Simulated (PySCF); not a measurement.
Compound: C₅H₁₁N₂PSi.
Atom-mapped SMILES: `[CH3:1][C@@H:2]1[C@H:3]([C:4]#[N:5])[CH2:6][N:7]1[SiH2:8][PH2:9]`

Cartesian coordinates in Å at the GFN2-xTB level; atoms count from 1:
```
atom  x, y, z in Å
C1    -1.333    0.870   -0.931
C2    -0.423   -0.344   -0.874
C3    -1.050   -1.620   -0.251
C4    -2.450   -1.569    0.053
N5    -3.563   -1.522    0.310
C6    -0.096   -1.392    0.937
N7     0.562   -0.330    0.202
Si8    1.621    0.886    0.764
P9     2.188    2.029   -1.077
H10   -2.133    0.708   -1.651
H11   -1.773    1.060    0.045
H12   -0.755    1.741   -1.233
H13    0.040   -0.510   -1.854
H14   -0.836   -2.530   -0.815
H15   -0.597   -1.056    1.851
H16    0.562   -2.229    1.182
H17    1.051    1.859    1.714
H18    2.714    0.164    1.428
H19    3.206    2.722   -0.455
H20    3.059    1.075   -1.566
```

Probes without a nucleus sit at each ring's centroid and 1 Å off its mean plane on both sides; NICS is minus the shielding there, NICSzz its component along the normal. Level: GIAO PBE0/pcSseg-1 (PySCF, non-relativistic, gas phase) on the GFN2-xTB geometry, one conformer.

Ring bond lengths (Å), with Mayer bond orders in brackets: C2–C3 1.552 (0.94), C3–C6 1.541 (0.98), C6–N7 1.449 (0.93), N7–C2 1.459 (0.88).

Task: Give the NICS values of each ring in ppm.

Result: 
```
       ring                                             type  NICS(0)  NICS(1), two faces  NICS(1)zz, two faces  rms pucker (Å)  centre to ring atoms, mean (Å)
C2–C3–C6–N7  4-membered ring with N; formal bonds all single     -2.0           0.3 / 0.5             2.6 / 5.7            0.05                            1.06
```

Task: What do they say, and how far can they be read as aromaticity?

Result: 
- C2–C3–C6–N7: mean NICS(1)zz 4.1 ppm, deshielded. C2, C3, C6 have four or more neighbours; no verdict on aromaticity is drawn. The two faces differ by 3.1 ppm, so no symmetry operation interchanges them.

Task: What field does 14.1 T along the ring normal induce along that normal at the first NICS(1) probe listed for ring C2–C3–C6–N7, 1 Å off the ring?

Result: NICSzz × B0 = 2.6 ppm × 14.1 T = 37 μT, along the applied field.

Task: How shielded are the nuclei of the rings and their hydrogens (means over atoms taken as equivalent)?

Result: 
| atoms | environment | σ isotropic (ppm) | principal values of the symmetric part, first atom (ppm) |
| --- | --- | --- | --- |
| C2 | sp3 carbon bound to nitrogen | 127.4 | 108.9, 115.6, 157.6 |
| C3 | sp3 carbon next to a nitrile | 162.5 | 145.0, 168.1, 174.5 |
| C6 | sp3 carbon bound to nitrogen | 133.6 | 116.1, 118.8, 165.7 |
| N7 | silicon-bound nitrogen | 241.5 | 191.7, 235.9, 296.7 |
| H13 | methine hydrogen | 27.57 | 25.2, 26.2, 31.4 |
| H14 | methine hydrogen | 28.33 | 23.2, 28.2, 33.6 |
| H15 | methylene hydrogen | 27.86 | 24.6, 26.3, 32.7 |
| H16 | methylene hydrogen | 27.71 | 24.0, 25.9, 33.2 |

Time: 85 s; peak memory 0.93 GiB. Hardware: one thread, Arm Neoverse N1 (aarch64), no GPU (shared host). This is the whole shielding run at PBE0/pcSseg-1, SCF included.
